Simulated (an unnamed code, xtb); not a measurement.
Molecule: NaO (charge 0, doublet). SMILES: [O][Na]

Atoms: Na1, O2. Bonds: Na1-O2.

Optimised bond lengths (Å) and angles (degrees) at several levels: GFN2-xTB with xtb; HF/def2-TZVP with the unnamed code; SVWN5/def2-TZVP with the unnamed code; PBE/def2-TZVP with the unnamed code; r2SCAN/def2-TZVP with the unnamed code; PBE0/def2-TZVP with the unnamed code; wB97X-V/def2-TZVP with the unnamed code.

```tsv
coordinate	GFN2-xTB	HF/def2-TZVP	SVWN5/def2-TZVP	PBE/def2-TZVP	r2SCAN/def2-TZVP	PBE0/def2-TZVP	wB97X-V/def2-TZVP
Na1-O2	1.827	2.041	2.029	2.069	2.056	2.047	…
```

Q: What belongs in the gaps?

A: 
- Na1-O2, wB97X-V/def2-TZVP: 2.050
